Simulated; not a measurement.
Results of a calculation; reference values are marked as such.
No3+, 99 electrons, occupied as [Rn] 5f13 (the NIST ground configuration).

Level of theory: Dirac Kohn-Sham, PBEsol, spin-unpolarised, spherical densities, finite nucleus; open shells are shared between the two j in proportion to 2j + 1; Fermi nuclear charge, rms radius 5.9 fm (estimated from 0.836 A^(1/3) + 0.57 fm) (a radial shooting solver on a logarithmic mesh with Libxc functionals).

Energy parts (hartree):
| part | energy |
|---|---|
| total | -36749.4441 |
| kinetic | 47990.4059 |
| electron-nucleus | -97565.7999 |
| Hartree | 13399.6699 |
| exchange-correlation | -573.7201 |

Orbitals (lengths in bohr, moments of r in powers of bohr; r(90%) holds 90 % of the orbital's charge):
\begin{tabular}{lrrrr}
orbital & occ. & eigenvalue (hartree) & r(90%) & <r^4> \\ \hline
1s1/2 & 2 & -5492.307 & 0.0218 & 1.110e-07 \\
2s1/2 & 2 & -1069.356 & 0.0765 & 0.00001419 \\
2p1/2 & 2 & -1036.894 & 0.0654 & 7.785e-06 \\
2p3/2 & 4 & -798.6614 & 0.0810 & 0.00001799 \\
3s1/2 & 2 & -279.2158 & 0.186 & 0.0005046 \\
3p1/2 & 2 & -263.9050 & 0.178 & 0.0004173 \\
3p3/2 & 4 & -207.5555 & 0.207 & 0.0007652 \\
3d3/2 & 4 & -183.4575 & 0.184 & 0.0004709 \\
3d5/2 & 6 & -172.8012 & 0.191 & 0.0005552 \\
4s1/2 & 2 & -75.92397 & 0.387 & 0.009753 \\
4p1/2 & 2 & -68.71484 & 0.387 & 0.009634 \\
4p3/2 & 4 & -53.27883 & 0.441 & 0.01643 \\
4d3/2 & 4 & -41.91365 & 0.442 & 0.01624 \\
4d5/2 & 6 & -39.20586 & 0.458 & 0.01865 \\
4f5/2 & 6 & -24.22401 & 0.448 & 0.01690 \\
4f7/2 & 8 & -23.46278 & 0.455 & 0.01804 \\
5s1/2 & 2 & -18.41432 & 0.770 & 0.1555 \\
5p1/2 & 2 & -15.38620 & 0.797 & 0.1774 \\
5p3/2 & 4 & -11.30868 & 0.914 & 0.3076 \\
5d3/2 & 4 & -6.87886 & 1.02 & 0.4633 \\
5d5/2 & 6 & -6.27943 & 1.06 & 0.5435 \\
6s1/2 & 2 & -3.43855 & 1.70 & 3.670 \\
6p1/2 & 2 & -2.51462 & 1.90 & 5.665 \\
6p3/2 & 4 & -1.86371 & 2.27 & 11.60 \\
5f5/2 & 5.57143 & -1.38722 & 1.57 & 2.858 \\
5f7/2 & 7.42857 & -1.29653 & 1.63 & 3.318 \\
7s1/2 & 0 & -0.91750 & 4.04 & 115.6 \\
6d3/2 & 0 & -0.89323 & 3.29 & 49.19 \\
6d5/2 & 0 & -0.84808 & 3.44 & 58.87 \\
\end{tabular}

The highest occupied level is 5f7/2 at -35.280 eV. For comparison, the ionisation energy in NIST's Atomic Spectra Database is 41.5 eV (semi-empirical). In exact Kohn-Sham theory the highest level is minus the ionisation energy, but local and semilocal functionals leave it too shallow, through self-interaction and a potential that decays too fast; potentials with the right tail come closer. Summed over all electrons, <r^2> = 47.06 bohr^2, which gives a Langevin (diamagnetic) susceptibility term of -37.3 x 10^-6 cm^3/mol.

Beside tabulated values, note that spin-unpolarised runs miss the spin-polarisation part of the exchange energy of open shells.

Cost: the calculation behind this took 0.28 s on one thread (processor not recorded).
